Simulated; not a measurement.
Consider the formal exchange of groups at the Si–F bond: `N[Si](N)(F)F` + `C=CC(C)(F)Cl` → `C=C[Si](N)(N)F` + `CC(F)(F)Cl`.

Isolated molecules relaxed with PBE0-D4/def2-TZVP; ΔE leaves out vibrations. CCSD(T)/CBS is the MP2 limit (def2-TZVPP, def2-QZVPP) plus CCSD(T) − MP2 in def2-TZVPP, frozen cores. Functionals use def2-TZVPP. B3LYP here is the variant with VWN-RPA as its local correlation; programs differ in this. Each species was taken in one conformer, which may not be the lowest.

```csv
level,ΔE (kcal/mol)
PBE0-D4,40.3
ωB97X-V,40.8
PBE,38.4
B3LYP,41.4
CCSD/def2-TZVPP,43.5
HF/def2-QZVPP,44.1
SCS-MP2/def2-QZVPP,45.3
HF/CBS(def2),44.1
```

(1) What does CCSD(T)/CBS give? (Best estimate.)

Largest T1 diagnostic among the species: 0.011.

Answers

(1) Computed: +44.1 kcal/mol. The listed levels differ from it by -3.8, -3.3, -5.7, -2.7, -0.6, 0.0, 1.2, 0.0 kcal/mol.

From PBE to PBE0 (25 % exact exchange), in def2-TZVPP and without D4, ΔE moves by +1.8 kcal/mol.

CCSD(T)/CBS has its own doubt, a few kJ/mol and more with outer-core shells, so smaller differences from it don't rank the levels.

Wall-clock times of runs on species here: PBE0-D4/def2-TZVP vibrational analysis (2 runs), 76 s to 6.4 min each. They ran on 4 threads of AMD EPYC or Intel Xeon Platinum 8175M. Shared hosts; development build.
